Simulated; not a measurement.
Results of a calculation; reference values are marked as such.
Species: Bk31+. Configuration: [Kr] 4d10 4f14 5s2 5p4 (the NIST ground configuration). Code: a radial shooting solver on a logarithmic mesh with Libxc functionals. Model: non-relativistic Kohn-Sham, PBE, spin-polarised, spherical densities, point nucleus; open shells are filled with parallel spins first (spin-orbit coupling, left out, can overturn this in heavy ions); relativity is left out, which matters for an element this heavy.

Radial electron density D(r) = 4 pi r^2 rho(r):

```
   r/bohr * D(r) (the largest magnitude, 181, reaches the edge; | marks zero)
0.0006734 |*
0.0007654 |*
0.0008769 | *
0.0009966 | *
 0.001142 |  *
 0.001298 |  *
 0.001487 |   *
  0.00169 |    *
 0.001936 |     *
   0.0022 |       *
 0.002521 |         *
 0.002865 |           *
 0.003256 |             *
 0.003731 |                *
  0.00424 |                   *
 0.004858 |                      *
 0.005521 |                         *
 0.006326 |                             *
  0.00719 |                                *
 0.008237 |                                  *
 0.009362 |                                    *
  0.01073 |                                     *
  0.01219 |                                     *
  0.01397 |                                     *
  0.01587 |                                    *
  0.01804 |                                   *
  0.02067 |                                   *
  0.02349 |                                    *
  0.02691 |                                       *
  0.03059 |                                           *
  0.03505 |                                                *
  0.03983 |                                                    *
  0.04563 |                                                      *
  0.05186 |                                                      *
  0.05942 |                                                   *
  0.06753 |                                                *
  0.07676 |                                              *
  0.08794 |                                               *
  0.09995 |                                                  *
   0.1145 |                                                     *
   0.1301 |                                                    *
   0.1491 |                                               *
   0.1695 |                                         *
   0.1942 |                                    *
   0.2207 |                                   *
   0.2528 |                                      *
   0.2873 |                                       *
   0.3292 |                                   *
   0.3741 |                           *
   0.4252 |                  *
   0.4872 |           *
   0.5537 |       *
   0.6344 |     *
    0.721 |   *
    0.826 | *
   0.9388 |*
    1.076 *
    1.222 *
    1.401 *
    1.592 *
    1.824 *
```

D(r) has 4 maxima, at r = 0.0117, 0.0479, 0.120, 0.281 bohr, and minima at 0.0197, 0.0786, 0.210 bohr, inside which lie 1.89, 11.33, 31.33 electrons.

The run behind this took 0.21 s (wall time) on one thread (processor not recorded).
